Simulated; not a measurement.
Cartesian coordinates in Å:
```
C -1.751 -0.287 0.930
O -0.517 -0.099 0.305
Ti 1.101 0.072 -0.256
S 0.849 0.777 -2.403
Cl 2.189 1.573 0.923
Cl 2.165 -1.849 -0.196
H -1.835 0.388 1.785
H -2.551 -0.074 0.218
H -1.834 -1.322 1.271
H 2.185 0.822 -2.577
```

Charge 0, multiplicity 1.

Q: List the PBE0/def2-TZVPP orbital energies in eV. (Estimate.)

A: Computed: Occupied: -4876.21, -2767.22, -2767.22, -2422.49, -546.55, -524.21, -456.22, -456.20, -456.19, -280.34, -259.08, -259.08, -217.86, -197.30, -197.30, -197.26, -197.26, -197.25, -197.25, -161.69, -161.58, -161.55, -67.73, -43.46, -43.09, -43.03, -28.97, -22.49, -22.33, -20.15, -19.83, -14.28, -13.75, -13.74, -11.67, -10.66, -10.55, -10.08, -10.06, -9.80, -9.45, -9.43, -8.99, -8.96, -7.81. Lowest empty: -2.66, -2.60, -2.00, -1.83, -1.77, -0.11, 1.06, 1.62.
